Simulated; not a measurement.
Calculated with an electronic-structure code (gas phase, PBE0-D4/def2-TZVP geometries, no zero-point term in ΔE). CBS: MP2 limit from def2 TZ/QZ plus the TZ coupled-cluster correction, frozen cores. This one scheme is used for every species. Functionals use def2-TZVPP. Each species was taken in one conformer, which may not be the lowest.

Consider the formal exchange of groups at the Si–C bond: `O[SiH2]C=S` + `C[SiH2]Cl` → `C[SiH](Cl)[SiH2]O` + `C=S`.

`O[SiH2]C=S`:

Z-matrix (Å, degrees):
```
Si
C 1 1.886
O 1 1.634 2 107.6
H 1 1.486 2 108.5 3 -120.9
H 1 1.486 2 108.4 3 120.9
S 2 1.614 1 120.1 3 -0.1
H 2 1.093 1 121.1 3 180.0
H 3 0.968 1 112.2 2 0.1
```

`C[SiH2]Cl`:

```xyz
8

C    -0.219   -0.389    0.907
Si    0.046    0.332   -0.784
Cl    2.066    0.544   -1.139
H    -1.289   -0.502    1.102
H     0.204    0.261    1.675
H     0.252   -1.371    0.988
H    -0.565    1.678   -0.905
H    -0.496   -0.554   -1.844
```

`C[SiH](Cl)[SiH2]O`:

Z-matrix (Å, degrees):
```
C
Si 1 1.863
H 1 1.094 2 109.8
H 1 1.092 2 110.7 3 119.8
H 1 1.092 2 110.8 3 -119.6
Cl 2 2.087 1 108.3 3 -177.8
Si 2 2.348 1 114.8 3 68.3
H 2 1.487 1 110.5 3 -61.6
O 7 1.652 2 108.1 1 74.3
H 7 1.491 2 109.2 1 -163.5
H 7 1.485 2 112.6 1 -42.8
H 9 0.960 7 115.8 2 44.3
```

`C=S`:

Z-matrix (Å, degrees):
```
C
S 1 1.599
H 1 1.090 2 122.2
H 1 1.090 2 122.2 3 -180.0
```

Problem. Is it downhill or uphill in electronic energy at CCSD(T)/CBS, and by how much? (Estimate.)

Solution. Computed: Uphill: ΔE = +20.4 kJ/mol.

Problem. What do these levels give: PBE0-D4, ωB97X-V, ωB97M-V, HF/def2-TZVPP, SCS-MP2/def2-TZVPP, SCS-MP2/def2-QZVPP? (Best estimate.)

Solution. The program gave: PBE0-D4 12.7, ωB97X-V 17.3, ωB97M-V 23.3, HF/def2-TZVPP 25.2, SCS-MP2/def2-TZVPP 25.6, SCS-MP2/def2-QZVPP 25.9 kJ/mol.

Largest T1 diagnostic among the species: 0.016.

The D4 term adds −3.1 kJ/mol with B3LYP and −2.2 kJ/mol with PBE0; it sums over pairs of atoms, weighted by their polarisabilities, and B3LYP, whose exchange is more repulsive, gets the larger term.

B3LYP here is the variant with VWN-RPA as its local correlation; programs differ in this.

Wall-clock times of runs on species here (4 to 12 atoms): PBE0-D4/def2-TZVPP single point (4 runs), 0.6 to 4.7 s each on 2 to 4 threads; B97M-V/def2-TZVPP single point (3 runs), 2.3 to 12 s each on 2 threads; wB97M-V/def2-TZVPP single point (4 runs), 2.6 to 17 s each on 2 to 4 threads; PBE0-D4/def2-TZVP relaxation (4 runs), 3.9 to 60 s each on 2 to 4 threads; MP2/def2-QZVPP single point (3 runs), 19 to 31 s each on 2 to 4 threads; PBE0-D4/def2-TZVP vibrational analysis (3 runs), 12 s to 2.2 min each on 2 threads. The processor was Arm Neoverse V1 (where recorded). Some hosts were shared, so the times are rough. The program was a development build.
